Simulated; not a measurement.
Species: Pa3+. Configuration: [Hg] 5f2 6p5.75 6f0.25 (fractional occupations, a model configuration). Calculated with a radial shooting solver on a logarithmic mesh with Libxc functionals: Dirac Kohn-Sham, OLYP, spin-unpolarised, spherical densities, point nucleus; open shells fill j = l - 1/2 first.

Unscreened Slater integrals over Kohn-Sham orbitals (cm^-1). Large and small components are both included. Empty in this configuration: 5f7/2.

integral,value
"F0(6f5/2,6f5/2)",39086
"F2(6f5/2,6f5/2)",21202
"F4(6f5/2,6f5/2)",14354
"F0(6f5/2,5f5/2)",50644
"F2(6f5/2,5f5/2)",9388.2
"F4(6f5/2,5f5/2)",4050.1
"G0(6f5/2,5f5/2)",3053.4
"G2(6f5/2,5f5/2)",3365.2
"G4(6f5/2,5f5/2)",2577.5
"F0(6f5/2,6p3/2)",49262
"F2(6f5/2,6p3/2)",11431
"G2(6f5/2,6p3/2)",1920.5
"G4(6f5/2,6p3/2)",1674.6
"F0(6f5/2,6p1/2)",49833
"G2(6f5/2,6p1/2)",1453.1
"F0(6f5/2,5f7/2)",50539
"F2(6f5/2,5f7/2)",9573.9
"F4(6f5/2,5f7/2)",4140.5
"G2(6f5/2,5f7/2)",3378.0
"G4(6f5/2,5f7/2)",2600.4
"G6(6f5/2,5f7/2)",2020.3
"F0(5f5/2,5f5/2)",137790
"F2(5f5/2,5f5/2)",67986
"F4(5f5/2,5f5/2)",43991
"F0(5f5/2,6p3/2)",116170
"F2(5f5/2,6p3/2)",53736
"G2(5f5/2,6p3/2)",38086
"G4(5f5/2,6p3/2)",27855
"F0(5f5/2,6p1/2)",125500
"G2(5f5/2,6p1/2)",47823
"F0(5f5/2,5f7/2)",136220
"F2(5f5/2,5f7/2)",67160
"F4(5f5/2,5f7/2)",43433
"G2(5f5/2,5f7/2)",67099
"G4(5f5/2,5f7/2)",43401
"G6(5f5/2,5f7/2)",31685
"F0(6p3/2,6p3/2)",105590
"F2(6p3/2,6p3/2)",58103
"F0(6p3/2,6p1/2)",111320
"G2(6p3/2,6p1/2)",58142
"F0(6p3/2,5f7/2)",115330
"F2(6p3/2,5f7/2)",53924
"G2(6p3/2,5f7/2)",39032
"G4(6p3/2,5f7/2)",28419
"F0(6p1/2,6p1/2)",118620
"F0(6p1/2,5f7/2)",124430
"G4(6p1/2,5f7/2)",34629
"F0(5f7/2,5f7/2)",134710
"F2(5f7/2,5f7/2)",66398
"F4(5f7/2,5f7/2)",42927
"F6(5f7/2,5f7/2)",31332

Run time: the run behind this took 0.24 s of wall time on one thread (processor not recorded).
